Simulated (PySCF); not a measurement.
Order these species by their calculated properties.

Each SMILES stands for a single optimised conformer of the isolated species, non-relativistic unless stated. Electronic properties by PySCF.

Dipoles, sizes and rotational constants follow the conformer. The torsions of the flexible species, by atom-mapped SMILES:
- `[CH2:1]=[CH:2][n:3]1[n:4][c:5]([CH3:6])[c:7]([F:8])[n:9]1`: C1–C2–N3–N4 180°
- `[CH3:1][CH:2]([CH3:3])[N:4]1[SiH2:5][NH:6][SiH2:7]1`: C1–C2–N4–Si5 87°
- `[CH3:1][CH2:2][C@H:3]([SiH3:4])[S:5][SiH3:6]`: C1–C2–C3–Si4 -173°, C2–C3–S5–Si6 58°
- `[CH3:1][Si+:2]([CH3:3])[CH2:4][SH:5]`: C1–Si2–C4–S5 -87°, H–S5–C4–Si2 -95°
- `[CH3:1][O:2][CH2:3][PH:4][CH3:5]`: C1–O2–C3–P4 68°, O2–C3–P4–C5 70°
- `[CH3:1][Si:2]([CH3:3])([CH3:4])[c:5]1[n:6][nH:7][c:8]([F:9])[n:10]1`: C1–Si2–C5–N6 180°

The conformers of `C[C@@H]1CO[SiH2]O[C@H]1C(F)(F)F`, `FC(F)(F)O[C@H]1COCC[SiH2]1`, `O[Si@@H]1C[C@H](CC(F)(F)F)CO1`, `CC(C)N1NCC[C@H]1[SiH3]`, `C=C[C@@H]1CCCC[C@@H]1Cl` and `C=CCN[SiH2][SiH2]N` aren't listed.

Task: Rank by lowest singlet excitation, lowest first (TDDFT B3LYP/def2-SVPD at GFN2-xTB geometries).
A. `COCPC`
B. `C[Si+](C)CS`
C. `C=Cn1nc(C)c(F)n1`
D. `CC[C@H]([SiH3])S[SiH3]`
E. `CC(C)N1[SiH2]N[SiH2]1`

Result: E (4.57 eV), B (4.92 eV), C (5.02 eV), D (5.27 eV), A (5.77 eV).

Task: Rank by HOMO energy, highest first (PBE0/pcSseg-1 at GFN2-xTB geometries).
A. `CC(C)N1NCC[C@H]1[SiH3]`
B. `C[Si](C)(C)c1n[nH]c(F)n1`
C. `O[Si@@H]1C[C@H](CC(F)(F)F)CO1`
D. `C=C[C@@H]1CCCC[C@@H]1Cl`
E. `C[C@@H]1CO[SiH2]O[C@H]1C(F)(F)F`
F. `FC(F)(F)O[C@H]1COCC[SiH2]1`

Result: A (-5.80 eV), D (-7.52 eV), B (-7.67 eV), F (-7.82 eV), C (-8.00 eV), E (-8.11 eV).

Task: Rank by static isotropic polarisability, lowest first (B3LYP/def2-SVPD at GFN2-xTB geometries).
A. `C=CCN[SiH2][SiH2]N`
B. `SC[Si+](C)C`
C. `COCPC`
D. `N1([SiH2]N[SiH2]1)C(C)C`
E. `C=Cn1nc(C)c(F)n1`

Result: C (70.4 au), B (79.1 au), E (85.5 au), D (98.8 au), A (111.2 au).

Task: Give the two extremes of that set as polarisability volumes in Å³.

Result: `COCPC`: 10.44 Å³; `C=CCN[SiH2][SiH2]N`: 16.47 Å³.

Task: Rank by electronic spatial extent ⟨r²⟩ about the centre of nuclear charge, lowest first (B3LYP/def2-SVPD at GFN2-xTB geometries).
A. `C=Cn1nc(C)c(F)n1`
B. `COCPC`
C. `CC[C@H]([SiH3])S[SiH3]`
D. `CC(C)N1[SiH2]N[SiH2]1`

Result: B (649 bohr²), D (1196 bohr²), A (1227 bohr²), C (1324 bohr²).

Task: By how much do the two ends of that ranking differ?

Result: By 675 bohr², between `CC[C@H]([SiH3])S[SiH3]` and `COCPC`.

Task: Rank by smallest rotational constant, highest first (GFN2-xTB).
A. `C=Cn1nc(C)c(F)n1`
B. `C[Si+](C)CS`
C. `COCPC`
D. `CC(C)N1[SiH2]N[SiH2]1`
E. `CC[C@H]([SiH3])S[SiH3]`

Result: C (2.206 GHz), B (1.712 GHz), D (1.124 GHz), E (1.017 GHz), A (0.906 GHz).

Task: Rank by lowest triplet excitation (Tamm–Dancoff), highest first (TDA B3LYP/def2-SVPD at GFN2-xTB geometries).
A. `[C@H](CC)(S[SiH3])[SiH3]`
B. `COCPC`
C. `C[Si+](C)CS`
D. `C=CCN[SiH2][SiH2]N`

Result: B (5.14 eV), A (4.97 eV), D (4.47 eV), C (3.79 eV).

Wall-clock times: PBE0/pcSseg-1 NMR shielding (6 runs, 20 to 25 atoms), 45 s to 1.7 min each; TDDFT B3LYP/def2-SVPD (6 runs, 14 to 19 atoms), 18 s to 1.9 min each. They ran on one thread of various Arm Neoverse and Intel Xeon processors (where recorded). Each time covers all that its run computed. Some hosts were shared with other jobs, which can slow a run.
